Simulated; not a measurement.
The gallium ion Ga28+, configuration [He] 2s1. All-electron calculation, scalar-relativistic Kohn-Sham, PBE, spin-unpolarised, spherical densities, finite nucleus; Fermi nuclear charge, rms radius 3.9973 fm; without spin polarisation the odd electron is poorly described. Program: a radial shooting solver on a logarithmic mesh with Libxc functionals.

Radial electron density D(r) = 4 pi r^2 rho(r):

```
   r/bohr * D(r) (the largest magnitude, 34.8, reaches the edge; | marks zero)
 0.003852 |    *
 0.004274 |     *
 0.004781 |      *
 0.005305 |        *
 0.005934 |          *
 0.006584 |           *
 0.007364 |              *
 0.008171 |                *
  0.00914 |                   *
  0.01014 |                      *
  0.01134 |                          *
  0.01259 |                             *
  0.01408 |                                 *
  0.01562 |                                     *
  0.01733 |                                         *
  0.01939 |                                             *
  0.02151 |                                                *
  0.02406 |                                                   *
   0.0267 |                                                     *
  0.02986 |                                                      *
  0.03314 |                                                      *
  0.03706 |                                                    *
  0.04113 |                                                  *
    0.046 |                                             *
  0.05104 |                                        *
  0.05709 |                                  *
  0.06335 |                            *
  0.07085 |                      *
  0.07862 |                 *
  0.08794 |             *
  0.09758 |          *
   0.1091 |         *
   0.1211 |        *
   0.1355 |        *
   0.1503 |        *
   0.1668 |        *
   0.1865 |        *
    0.207 |       *
   0.2315 |      *
   0.2569 |    *
   0.2873 |  *
   0.3188 | *
   0.3566 |*
   0.3957 |*
   0.4426 *
   0.4911 *
   0.5493 *
   0.6095 *
   0.6817 *
   0.7564 *
```

D(r) has 2 maxima, at r = 0.0311, 0.163 bohr, and minima at 0.125 bohr, inside which lie 2.11 electrons.

The run behind this needed 0.03 s (wall time) on one thread of Intel Xeon Platinum 8488C. The host was shared with other jobs, which can slow a run.
